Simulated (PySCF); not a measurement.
# Correlation energy of Db⁸⁸⁺ (dubnium, charge +88)

[Ne] 3s2 3p5, 2P determinant. Calculation: PySCF 2.14, in an uncontracted even-tempered set (16 s from 35 bohr⁻², ratio 2.5; 13 p from 45 bohr⁻², ratio 2.5; 4 d from 180 bohr⁻², ratio 2.7; 4 f from 260 bohr⁻², ratio 2.7); scalar relativity by spin-free X2C-1e. Frozen: 1s2; 15 electrons correlated; the 18 highest virtual orbitals of each spin left out.

```json
{"level": "CCSD", "correlation energy (mhartree)": "-742.25"}
{"level": "(T)", "correlation energy (mhartree)": "-0.27"}
{"level": "CCSD(T)", "correlation energy (mhartree)": "-742.52"}
```

Diagnostics: T1 = 9.2e-05, D1 = 0.0004, largest double amplitude 0.008.

Task: Is a single reference adequate?

Result: Yes, within this model without spin-orbit coupling: T1 lies below 0.03 and no double amplitude reaches 0.07.

At this charge the one-electron X2C treatment keeps the bare 1/r₁₂, with no two-electron picture change or Breit term. The effect here is smaller than on the frozen 1s shell; and a scalar Hamiltonian misses the large spin-orbit splitting of the p shells, which matters for ns² → np² pairs.
